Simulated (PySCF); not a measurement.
NICS in rings of unrelated molecules.

Probes without a nucleus sit at each ring's centroid and 1 Å off its mean plane on both sides; NICS is minus the shielding there, NICSzz its component along the normal. Level: GIAO PBE0/pcSseg-1 (PySCF, non-relativistic, gas phase) on the GFN2-xTB geometries, one conformer each. Atom numbers follow the mapped SMILES.

Problem. Order these rings by mean NICS(1)zz, lowest (most negative) first (ppm).
A. ring N2–Si3–N4–C5–Si7 in `[CH3:1][N:2]1[SiH2:3][NH:4][C@H:5]([SiH3:6])[SiH2:7]1`
B. ring C4–O5–C6–P8–C9 in `[CH3:1][C:2](=[O:3])[c:4]1[o:5][c:6]([Cl:7])[p:8][c:9]1[Cl:10]`
C. ring N2–Si3–C4–Si6 in `[CH3:1][N:2]1[SiH2:3][CH:4]([SiH3:5])[SiH2:6]1`
D. ring C3–C4–C5–S6–C7 in `[CH3:1][CH2:2][c:3]1[cH:4][cH:5][s:6][c:7]1[C:8](=[O:9])[F:10]`
E. ring P4–C5–C6–C8–C10 in `[CH3:1][CH2:2][CH2:3][P:4]1[CH2:5][C:6]([CH3:7])=[C:8]([F:9])[CH2:10]1`
F. ring C2–C3–C4 in `[NH2:1][CH:2]1[CH2:3][CH2:4]1`

Solution. D (-24.4), F (-21.1), B (-19.0), E (-2.2), A (-1.0), C (1.5).

| SMILES | ring | NICS(0) | NICS(1) | NICS(1)zz | HOMA | rms pucker (Å) | ring atoms with four or more neighbours |
| --- | --- | --- | --- | --- | --- | --- | --- |
| CCc1ccsc1C(=O)F | 5-membered ring with S; formal bonds all aromatic | -11.9 | -11.0 | -24.4 | 0.86 | 0.00 | 0 |
| NC1CC1 | 3-membered carbocycle; formal bonds all single | -41.4 | -8.4 | -21.1 | – | 0.00 | 3 |
| CC(=O)c1oc(Cl)pc1Cl | 5-membered ring with O and P; formal bonds all aromatic | -10.7 | -9.5 | -19.0 | 0.45 | 0.00 | 0 |
| CCCP1CC(C)=C(F)C1 | 5-membered ring with P; formal bonds 1 double, 4 single | -5.3 | -3.3 | -2.2 | – | 0.10 | 2 |
| CN1[SiH2]N[C@H]([SiH3])[SiH2]1 | 5-membered ring with 2 N and 2 Si; formal bonds all single | -6.1 | -2.3 | -1.0 | – | 0.08 | 3 |
| CN1[SiH2]C([SiH3])[SiH2]1 | 4-membered ring with N and 2 Si; formal bonds all single | -6.5 | -2.5 | 1.5 | – | 0.03 | 3 |

NICS(0) gives another order. The isotropic NICS(1) gives another order. HOMA uses Krygowski's 1993 parameters; it is left out where a ring has a four-coordinate atom, a triple bond, no multiple bond or a kind of bond without parameters. NICS(1) and NICS(1)zz are means over the two faces.

Time and hardware: 6 timed runs behind this (PBE0/pcSseg-1 NMR shielding; inputs of 11 to 24 atoms) took 13 s to 1.9 min of wall time each (median 78 s), on one thread of Arm Neoverse N1 or Intel Xeon at 2.5 GHz (where recorded). Some hosts were shared, so the times are rough.
